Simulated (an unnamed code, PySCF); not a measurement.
Gas-phase reaction (SMILES): NB(N)N + F (HF) → NB(N)F + N (NH3); hydrogen fluoride cleaves one B-N bond, a model of a ligand-exchange step.

Structures are relaxed separately at B3LYP-D3(BJ)/def2-TZVP in the unnamed code, one conformer each, not searched for the lowest. Cores are frozen in the correlated levels unless marked. No spin-orbit coupling. No relativistic terms. Basis-set limits of correlation are two-point, X^-3; Hartree-Fock from the larger set. [CCSD(T)-MP2]/basis is that difference in the basis named. Thermal terms are rigid-rotor harmonic-oscillator values from B3LYP-D3(BJ) frequencies (unnamed code or PySCF) at 298.15 K and 1 atm. 1 Eh = 627.5095 kcal/mol.

```tsv
species	E, RI-MP2/CBS(aug-cc-pVTZ,aug-cc-pVQZ)+[CCSD(T)-MP2]/aug-cc-pVTZ (unnamed code) (Eh)	E, PBE-D3(BJ)/def2-TZVPD (unnamed code + dftd3) (Eh)	H - E (Eh)
NB(N)N	-192.64057	-192.68442	0.09030
F (HF)	-100.39388	-100.39533	0.01259
NB(N)F	-236.55241	-236.59335	0.06612
N (NH3)	-56.50756	-56.51114	0.03799
```

Task: Work out ΔE and ΔH at 298.15 K at the first level, then ΔH at the second.

Result: 
1. ΔE = [(-236.55241) + (-56.50756)] - [(-192.64057) + (-100.39388)] = -0.02552 Eh = -16.0 kcal/mol at RI-MP2/CBS(aug-cc-pVTZ,aug-cc-pVQZ)+[CCSD(T)-MP2]/aug-cc-pVTZ.
2. The terms H - E add up to 0.00122 Eh, so ΔH = (-0.02552 + (0.00122))×627.5095 = -15.2 kcal/mol.
3. At PBE-D3(BJ)/def2-TZVPD the same steps give ΔE = -15.5 and ΔH = -14.8 kcal/mol, a shift of +0.5 from the first level (taken before rounding).
4. These values are not checked against measurement here, since the tables used lack a sound gas-phase enthalpy of formation for at least one species.
